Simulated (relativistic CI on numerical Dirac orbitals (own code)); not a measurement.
## One change at a time: Cn57+

Base calculation: Dirac-Coulomb-Breit CI, KLI orbitals optimised for each configuration, QED by a radiative potential, unscaled Slater integrals.

CI space (outside the closed core [Ar] 3d10): 4s²4p⁶4d¹⁰4f⁹, 4s²4p⁶4d⁹4f¹⁰, 4s²4p⁶4d⁸4f¹¹, 4s²4p⁶4d¹⁰4f⁸5s, 4s²4p⁵4d¹⁰4f¹⁰, 4s²4p⁶4d¹⁰4f⁷5s², 4s²4p⁶4d¹⁰4f⁸5p, 4s²4p⁶4d¹⁰4f⁸5d, 4s4p⁶4d¹⁰4f¹⁰, 4p⁶4d¹⁰4f¹¹, 4s4p⁵4d¹⁰4f¹¹, 4p⁶4d¹⁰4f⁹5s². Levels of other configurations are missing.

Variants: (1) valence Slater integrals scaled by 0.9; (2) Breit term removed. Shifts of the energy above 4s²4p⁶4d¹⁰4f⁹ ⁴I°15/2, in cm⁻¹, for the lowest level and the first level of each name with at least 55 % of one term (blank where a level changes its place among those of its configuration and J or its character, or is not in the variant):

| Level | Base | Δ(1) | Δ(2) |
| --- | --- | --- | --- |
| 4s²4p⁶4d¹⁰4f⁹ ⁴I°15/2 | 0 | 0 | 0 |
| 4s²4p⁶4d¹⁰4f⁹ ²P°1/2 | 592205 | -23493 | -1289 |
| 4s²4p⁶4d¹⁰4f⁹ ⁴M°19/2 | 665435 | -3166 | +27118 |
| 4s²4p⁶4d¹⁰4f⁹ ⁴P°1/2 | 683790 | -2349 | +7433 |

At this charge energies of transitions that change n are usually good to better than 1 %, and those within a shell (Δn = 0) to a few per cent.

Ionisation energy from the two ground configurations alone: base 3508.97 eV.

LS names give the leading component of a level, which can be under half, so a name can repeat, a term be missing and a line seem to break the LS rules.

Time and hardware: 3 timed runs behind this took 21 to 23 s of wall time each, on one thread (processor not recorded).
